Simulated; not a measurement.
CH6BClSi, SMILES `CB([SiH3])Cl`, charge 0, multiplicity 1.

Give a relaxed structure at PBE0-D4/def2-TZVP. (Estimate.)

The program gave:
Cartesian coordinates in Å:
```
C -1.055 -0.742 -0.937
B -0.330 0.480 -0.310
Si 1.158 0.359 1.060
Cl -0.790 2.105 -0.800
H -1.327 -1.476 -0.171
H -0.332 -1.264 -1.580
H -1.931 -0.494 -1.537
H 2.335 1.160 0.625
H 1.600 -1.044 1.297
H 0.672 0.916 2.353
```
This is one stationary point; other conformers may exist.

Wall times of runs on this molecule (10 atoms): PBE0-D4/def2-TZVP relaxation, 4.2 min; PBE0-D4/def2-TZVP vibrational analysis, 7.9 min. They ran on 2 threads (processor not recorded). The program was a development build.
